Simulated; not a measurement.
All-electron atom: the californium ion Cf35+ in [Kr] 4d10 4f14 5s2 5p1.

All-electron calculation, non-relativistic Kohn-Sham, LB94 model potential, spin-polarised, spherical densities, point nucleus; open shells are filled with parallel spins first (spin-orbit coupling, left out, can overturn this in heavy ions); relativity is left out, which matters for an element this heavy. Program: a radial shooting solver on a logarithmic mesh with Libxc functionals.

Energy parts (hartree):
| part | energy |
|---|---|
| kinetic | 29279.5496 |
| electron-nucleus | -66764.9480 |
| Hartree | 8675.5422 |
(The LB94 potential has no energy functional, so no total or exchange-correlation energy is given.)

Orbitals (lengths in bohr, moments of r in powers of bohr; r(90%) holds 90 % of the orbital's charge):
orbital,occ.,eigenvalue (hartree),r(90%),<r>,<r^4>
1s up,1,-4260.337,0.0274,0.01541,2.531e-07
1s down,1,-4260.336,0.0274,0.01541,2.531e-07
2s up,1,-782.9480,0.0984,0.06431,0.00003909
2s down,1,-782.9408,0.0984,0.06431,0.00003909
2p up,3,-760.8650,0.0872,0.05417,0.00002410
2p down,3,-760.8522,0.0872,0.05417,0.00002410
3s up,1,-231.2446,0.231,0.1590,0.001220
3s down,1,-231.2361,0.231,0.1590,0.001220
3p up,3,-220.2212,0.223,0.1505,0.001049
3p down,3,-220.2115,0.223,0.1505,0.001049
3d up,5,-199.5985,0.200,0.1299,0.0006580
3d down,5,-199.5906,0.200,0.1299,0.0006580
4s up,1,-88.46440,0.471,0.3327,0.02157
4s down,1,-88.46426,0.472,0.3329,0.02161
4p down,3,-83.21833,0.473,0.3305,0.02168
4p up,3,-83.21816,0.473,0.3303,0.02164
4d down,5,-73.41904,0.473,0.3226,0.02113
4d up,5,-73.41772,0.472,0.3224,0.02110
4f down,7,-59.81571,0.458,0.3011,0.01804
4f up,7,-59.81559,0.457,0.3010,0.01800
5s up,1,-45.68169,0.845,0.6094,0.2287
5s down,1,-45.68140,0.844,0.6083,0.2273
5p up,1,-43.31486,0.861,0.6180,0.2454
5p down,0,-43.31089,0.860,0.6168,0.2438
5d up,0,-39.01494,0.893,0.6337,0.2800
5d down,0,-39.00540,0.892,0.6322,0.2779
6s up,0,-28.32300,1.33,0.9693,1.433
6s down,0,-28.27714,1.33,0.9701,1.436

The highest occupied level is 5p up at -1178.7 eV. The electron density at the nucleus is 6.814e+05 e/bohr^3. Summed over all electrons, <r^2> = 5.331 bohr^2, which gives a Langevin (diamagnetic) susceptibility term of -4.22 x 10^-6 cm^3/mol. Spin moment in Bohr magnetons: 1. The spin density at the nucleus is -2.285 e/bohr^3 (1s -0.959, 2s 0.911, 3s 0.633, 4s 2.207, 5s -5.078). The density falls to 0.001 e/bohr^3 at r = 1.32 bohr. For comparison, the ionisation energy in NIST's Atomic Spectra Database is 1300 eV (theoretical). In exact Kohn-Sham theory the highest level is minus the ionisation energy, but local and semilocal functionals leave it too shallow, through self-interaction and a potential that decays too fast; potentials with the right tail come closer.

The calculation behind this took 0.28 s of wall time on one thread (processor not recorded).
